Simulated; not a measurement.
A set of 12 reactions (redistribution), with CCSD(T)/CBS values in kJ/mol:

| reaction | ΔE |
| --- | --- |
| `[NH2][Al]([F])[O][SiH3]` + `CC(C)[TeH]` → `[NH2][Al]([F])[TeH]` + `CC(C)O[SiH3]` | 84.3 |
| `B[SiH2]N` + `[CH3][SnH2][CH2]Cl` → `[BH2][SnH2][CH2]Cl` + `C[SiH2]N` | -40.0 |
| PH₃ + `[OH][Al]([SH])[AlH][F]` → `[F][AlH][PH2]` + `[OH][AlH][SH]` | -35.7 |
| `[SiH3]CC=S` + `O[Si](F)([SiH3])S` → `[SiH3][SiH2]CC=S` + `O[SiH](F)S` | -10.5 |
| `C[CH2][Cd][Cl]` + `CBN` → `C[CH2][Cd][NH2]` + `CBCl` | 183.8 |
| `CO[SiH2][NH][GeH3]` + `BC#N` → `CO[SiH2]C#N` + `B[NH][GeH3]` | -68.9 |
| `C[SiH](O)[O][GeH2][OH]` + `O[SiH3]` → `[OH][GeH2][OH]` + `C[SiH](O)O[SiH3]` | 4.7 |
| `Cl[BH][ZnH]` + `C[Si](C)(C)C` → `C[BH][ZnH]` + `C[Si](C)(C)Cl` | -16.3 |
| `[OH][AlH][NH][SiH3]` + `C[SiH](Br)Br` → `[SiH3][SiH](Br)Br` + `C[NH][AlH][OH]` | 150.3 |
| `O[SiH]([SiH3])Cl` + `O=C[BH][GeH3]` → `O=C[SiH]([SiH3])Cl` + `O[BH][GeH3]` | -25.8 |
| `B[SiH](S)[SiH2]C` + `CO[SiH2]Cl` → `C[SiH2]O[SiH2]Cl` + `B[SiH](C)S` | -204.4 |
| `BN([SiH3])[SiH2]F` + `CC[SiH](O)F` → `O[SiH](F)[SiH2]F` + `BN([SiH3])CC` | 151.6 |

Program: an electronic-structure code. Geometries: PBE0-D4/def2-TZVP. ΔE: electronic, gas phase. CCSD(T)/CBS adds triple-zeta CCSD(T) − MP2 to the extrapolated MP2 energy (def2 sets, frozen cores). This one scheme is used for every species. Functionals use def2-TZVPP. B3LYP here is the variant with VWN-RPA as its local correlation; programs differ in this. Elements past krypton have def2 core potentials. For Br, Cd, Ge, Sn, Te outer-core shells are correlated without core-valence functions, which leaves a few kJ/mol of doubt a bond. Scalar relativity is left out up to krypton. One conformer a species, not always the lowest. Close contacts that the SMILES don't draw, and that count in the energies: Cl···B 2.10 Å in `[BH2][SnH2][CH2]Cl`.

Q: Give the mean, mean absolute and largest difference (level minus CCSD(T)/CBS, kJ/mol) for: PBE0-D4, B3LYP-D4, ωB97X-V, B2PLYP, PBE, r2SCAN, PBE0, B3LYP, HF/def2-TZVPP, SCS-MP2/def2-TZVPP, CCSD/def2-TZVPP, CCSD(T)/def2-TZVPP, HF/def2-QZVPP, SCS-MP2/def2-QZVPP. (Estimate.)

A: Computed: 
| level | mean | mean absolute | largest |
| --- | --- | --- | --- |
| PBE0-D4 | -2.7 | 7.8 | 21.4 |
| B3LYP-D4 | -0.4 | 4.6 | -10.1 |
| ωB97X-V | -1.0 | 4.5 | -13.5 |
| B2PLYP | -0.1 | 1.7 | 4.0 |
| PBE | -4.4 | 11.8 | 33.7 |
| r2SCAN | -1.4 | 4.7 | -10.5 |
| PBE0 | -2.9 | 8.1 | 20.4 |
| B3LYP | -0.8 | 5.9 | -10.5 |
| HF/def2-TZVPP | 5.0 | 13.1 | 44.4 |
| SCS-MP2/def2-TZVPP | 0.6 | 3.5 | -7.1 |
| CCSD/def2-TZVPP | 1.0 | 1.9 | 10.5 |
| CCSD(T)/def2-TZVPP | 0.2 | 2.2 | -5.3 |
| HF/def2-QZVPP | 5.2 | 13.4 | 44.4 |
| SCS-MP2/def2-QZVPP | 0.5 | 3.9 | -10.2 |

The largest T1 diagnostic in the set is 0.018, for `O=C[BH][GeH3]` (customary mark 0.02).

CCSD(T)/CBS is a level of theory with its own doubt, and the functionals carry their triple-zeta basis error, so these figures describe this set and don't rank the functionals.

Wall-clock times of runs on species here (4 to 17 atoms): PBE0-D4/def2-TZVPP single point (48 runs), 0.65 to 15 s each on 2 to 4 threads, plus one NVIDIA H100 GPU for 4 of the runs; B3LYP-D4/def2-TZVPP single point (48 runs), 0.85 to 15 s each on 2 to 4 threads, plus one NVIDIA H100 GPU for 4 of the runs; CCSD(T)/def2-QZVPP single point (2 runs), 10 to 22 s each on 2 threads; MP2/def2-QZVPP single point (44 runs), 4.3 to 62 s each on 2 to 4 threads, plus one NVIDIA H100 GPU for 4 of the runs; PBE0-D4/def2-TZVP vibrational analysis (38 runs), 8.5 s to 7.2 min each on 2 to 4 threads; CCSD(T)/def2-TZVPP single point (46 runs), 1 s to 24 min each on 2 to 4 threads, plus one NVIDIA H100 GPU for 4 of the runs. They ran on various AMD EPYC, Arm Neoverse and Intel Xeon processors (where recorded). Some hosts and some GPUs were shared, and the program was a development build.
